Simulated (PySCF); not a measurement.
Finite-field polarisability of As⁺ (arsenic, charge +1)

[Ar] 3d10 4s2 4p2, high-spin 3P determinant. Computed with PySCF 2.14 in def2-QZVPPD, with no relativity, point nucleus. Frozen: [Ar] 3d10. Energy changes in a uniform field (μhartree):

| axis | F (au) | HF | MP2 | CCSD | CCSD(T) |
| --- | --- | --- | --- | --- | --- |
| x | 0.0035 | -100.920 | -98.834 | -98.552 | -98.541 |
| x | 0.007 | -403.716 | -395.378 | -394.248 | -394.203 |
| y | 0.0034 | -102.341 | -100.605 | -100.330 | -100.333 |
| y | 0.0068 | -409.506 | -402.565 | -401.458 | -401.471 |

By symmetry the remaining axis equals y.

**Question.** Derive α along x at CCSD(T) from the two fields.

**Answer.** With ΔE = −αF²/2 − γF⁴/24, α = −(16 ΔE(F) − ΔE(2F))/(6F²) = 16.09 bohr³.

**Question.** And the mean polarisability at each level?

**Answer.** The components xx, yy, zz at CCSD(T) are 16.09, 17.36, 17.36, the third axis being equal by symmetry to one of the two computed. Means: HF 17.29, MP2 16.98, CCSD 16.93, CCSD(T) 16.93 bohr³.
